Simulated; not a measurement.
Cost and result for the atomization energy of C₃H₇FGe, SMILES `C/[C]([GeH3])=C\F` (12 atoms, 11 bonds).

```xyz
12

C    -0.0325   -1.5158   -0.2517
C    -0.1810   -0.0272   -0.2310
Ge    0.7663    1.0175    1.1020
C    -0.9390    0.6373   -1.0884
F    -1.6434    0.0283   -2.0569
H    -0.3538   -1.9522    0.6988
H    -0.6193   -1.9696   -1.0509
H     1.0145   -1.8008   -0.3917
H     0.3428    0.5708    2.5127
H     2.2824    0.7921    0.9619
H     0.4427    2.5075    0.9102
H    -1.0798    1.7121   -1.1150
```

Total charge 0; spin multiplicity 1. Correlated methods include outer-core shells of Ge, which these sets cover unevenly. Scalar relativity is left out up to krypton. The structure was optimised at the PBE0-D4/def2-TZVP level. Program: an electronic-structure code. All runs use 4 threads of an Arm Neoverse V1 on a shared host. Times are those of one run each, without the atoms' runs, and a repeat can differ threefold. Electronic energies, without spin–orbit coupling; frozen cores. CCSD(T)/CBS adds CCSD(T) − MP2 in def2-TZVPP to the MP2 limit, and its time is that of the two runs behind it. T1 = 0.012. With those shells the extrapolation isn't a true limit. B3LYP takes the VWN-RPA correlation (the form of Gaussian; ORCA's B3LYP/G).

CCSD(T)/CBS is a level of theory with its own doubt, some kJ/mol a heavy atom from the limit and from the frozen cores, so smaller differences don't rank the functionals.

| level | functions | wall time |
| --- | --- | --- |
| PBE-D4/def2-TZVPP (with forces) | 270 | 3.1 s |
| PBE0-D4/def2-TZVPP | 270 | 4 s |
| r2SCAN-D4/def2-TZVPP (with forces) | 270 | 6.5 s |
| B3LYP-D4/def2-TZVPP (with forces) | 270 | 6.5 s |
| B2PLYP/def2-TZVPP | 270 | 7.5 s |
| ωB97X-V/def2-TZVPP | 270 | 11 s |
| ωB97M-V/def2-TZVPP (with forces) | 270 | 15 s |
| MP2/def2-QZVPP | 527 | 36 s |
| CCSD(T)/def2-TZVPP | 270 | 6.5 min |
| CCSD(T)/CBS(def2) | – | 7.1 min |

Task: What atomization energy does each give, and how far from CCSD(T)/CBS? (An estimate is asked.)

Result: The calculation gave: 
```
                             level  atomization (kJ/mol)  difference from CCSD(T)/CBS  per bond
   PBE-D4/def2-TZVPP (with forces)                4482.9                         82.8       7.5
                PBE0-D4/def2-TZVPP                4409.3                          9.2       0.8
r2SCAN-D4/def2-TZVPP (with forces)                4412.4                         12.3       1.1
 B3LYP-D4/def2-TZVPP (with forces)                4389.1                        -11.0      -1.0
                 B2PLYP/def2-TZVPP                4349.3                        -50.8      -4.6
                ωB97X-V/def2-TZVPP                4407.6                          7.5       0.7
  ωB97M-V/def2-TZVPP (with forces)                4394.2                         -5.9      -0.5
                    MP2/def2-QZVPP                4412.3                         12.2       1.1
                CCSD(T)/def2-TZVPP                4308.8                        -91.3      -8.3
                 CCSD(T)/CBS(def2)                4400.1                          0.0       0.0
```

From PBE to PBE0 (25 % exact exchange), in def2-TZVPP and without D4, the atomization energy moves by −69.9 kJ/mol: exact exchange takes away binding that semilocal exchange gives to molecules. The D4 term adds +37.6 kJ/mol with B3LYP and +19.8 kJ/mol with PBE0; it sums over pairs of atoms, weighted by their polarisabilities, and B3LYP, whose exchange is more repulsive, gets the larger term. In def2-TZVPP, CCSD(T) changes the Hartree–Fock value by +1079.4 kJ/mol (the triples alone add +64.8 kJ/mol) and MP2 changes it by +1129.6 kJ/mol; breaking electron pairs costs correlation energy, which Hartree–Fock lacks.

For some Ge, Se and Sn compounds the MP2-based and the directly extrapolated limit differ by 10 to 25 kJ/mol.
